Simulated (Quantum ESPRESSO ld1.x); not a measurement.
Values are calculated unless marked as measured or tabulated.
All-electron atom: Fr28+ in [Xe] 4f3 6s2 (not the ground configuration).

Level of theory: Dirac Kohn-Sham, PW91, spin-unpolarised, spherical densities, point nucleus; open shells are shared between the two j in proportion to 2j + 1 (ld1.x of Quantum ESPRESSO 7.5).

Energy parts (hartree):
part                     energy
total                 -23868.29
kinetic                28604.37
electron-nucleus      -58854.39
Hartree                 6770.70
exchange-correlation    -388.98

Orbitals (lengths in bohr, moments of r in powers of bohr; r(max) is where P^2 peaks):
| orbital | occ. | eigenvalue (hartree) | r(max) |
|---|---|---|---|
| 1s1/2 | 2 | -3758.05 | 0.0090 |
| 2s1/2 | 2 | -718.950 | 0.053 |
| 2p1/2 | 2 | -693.144 | 0.039 |
| 2p3/2 | 4 | -586.318 | 0.047 |
| 3s1/2 | 2 | -207.121 | 0.149 |
| 3p1/2 | 2 | -195.552 | 0.138 |
| 3p3/2 | 4 | -171.142 | 0.155 |
| 3d3/2 | 4 | -152.618 | 0.120 |
| 3d5/2 | 6 | -147.544 | 0.124 |
| 4s1/2 | 2 | -76.3430 | 0.326 |
| 4p1/2 | 2 | -71.2319 | 0.321 |
| 4p3/2 | 4 | -64.2567 | 0.350 |
| 4d3/2 | 4 | -56.1146 | 0.336 |
| 4d5/2 | 6 | -54.7330 | 0.344 |
| 4f5/2 | 1.28571 | -44.5677 | 0.286 |
| 4f7/2 | 1.71429 | -44.1802 | 0.289 |
| 5s1/2 | 2 | -36.0554 | 0.628 |
| 5p1/2 | 2 | -33.8014 | 0.638 |
| 5p3/2 | 4 | -31.4520 | 0.685 |
| 5d3/2 | 0 | -27.8890 | 0.702 |
| 5d5/2 | 0 | -27.4283 | 0.713 |
| 6s1/2 | 2 | -20.9044 | 1.08 |
| 6p1/2 | 0 | -19.8069 | 1.11 |
| 6p3/2 | 0 | -18.7693 | 1.17 |

The highest occupied level is 6s1/2 at -568.84 eV. The configuration is held as typed, so some empty levels lie below it. The density falls to 0.001 e/bohr^3 at r = 1.94 bohr. Summed over all electrons, <r^2> = 9.843 bohr^2, which gives a Langevin (diamagnetic) susceptibility term of -7.8 x 10^-6 cm^3/mol.

Time and hardware: the run behind this took 0.97 s on one thread (processor not recorded).
